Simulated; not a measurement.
Initial-state core-level shifts of the lawrencium ion Lr+ when its valence configuration changes from [Rn] 5f14 7s2. Calculated with a radial shooting solver on a logarithmic mesh with Libxc functionals: Dirac Kohn-Sham, BLYP, spin-unpolarised, spherical densities, point nucleus; open shells fill j = l - 1/2 first. Shifts are changes of the shell-averaged eigenvalues in eV (positive: less bound).

valence	1s	2s	2p	6s
5f14 7s1.5 7p0.5	-0.616	-0.613	-0.612	-0.617
5f12 6d2 7s1.5 7p0.5	-12.273	-12.921	-12.889	-8.745
5f11 6d2 7s1.5 7p1.5	-21.362	-22.494	-22.441	-15.659
5f12 7s2 7p2	-17.694	-18.558	-18.525	-14.260
5f11 6d3 7s1.5 7p0.5	-18.343	-19.368	-19.317	-12.622
5f13 6d1 7s2	-5.784	-6.092	-6.077	-4.177
5f14 6d1 7s1	+1.294	+1.368	+1.368	+1.449
5f13 7s2 7p1	-8.632	-9.029	-9.014	-7.126
5f12 6d3 7s0.5 7p0.5	-10.623	-11.179	-11.146	-7.005

Time and hardware: 10 timed runs behind this took 0.29 to 0.33 s of wall time each (median 0.32 s), on one thread (processor not recorded).
